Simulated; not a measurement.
Values are calculated unless marked as measured or tabulated.
Problem. Species: Es2+. Configuration: [Hg] 5f(up 5.5, down 5.5) 7s2 6p(up 2, down 2) (fractional occupations, a model configuration). Code: a radial shooting solver on a logarithmic mesh with Libxc functionals. Model: scalar-relativistic Kohn-Sham, r2SCAN, spin-polarised, spherical densities, finite nucleus; meta-GGA in the generalised Kohn-Sham scheme; Fermi nuclear charge, rms radius 5.85 fm (estimated from 0.836 A^(1/3) + 0.57 fm). Some entries of the table are withheld. Estimate them.

| orbital | occ. | eigenvalue (eV) | <r> (bohr) |
|---|---|---|---|
| 1s | 2 | -139160.5 | 0.01220 |
| 2s | 2 | -26838.67 | 0.05114 |
| 2p | 6 | -21675.65 | 0.04873 |
| 3s | 2 | -6965.391 | (1) |
| 3p | 6 | -5552.057 | 0.1381 |
| 3d | 10 | (2) | 0.1263 |
| 4s | 2 | -1873.688 | 0.2840 |
| 4p | 6 | -1412.169 | (3) |
| 4d | 10 | -993.3354 | 0.3195 |
| 4f | 14 | -567.7022 | 0.3101 |
| 5s | 2 | -447.0670 | 0.5801 |
| 5p | 6 | (4) | 0.6564 |
| 5d | 10 | -157.8326 | 0.7587 |
| 6s | 2 | -82.3486 | 1.266 |
| 6p | 4 | -47.1375 | 1.572 |
| 5f | 11 | -27.7883 | 1.097 |
| 7s | 2 | (5) | 3.071 |

Solution. 
(1) 3s <r> (bohr): 0.1321
(2) 3d eigenvalue (eV): -4458.285
(3) 4p <r> (bohr): 0.3089
(4) 5p eigenvalue (eV): -300.5787
(5) 7s eigenvalue (eV): -18.9411

The run behind this took 0.29 s of wall time on one thread (processor not recorded).
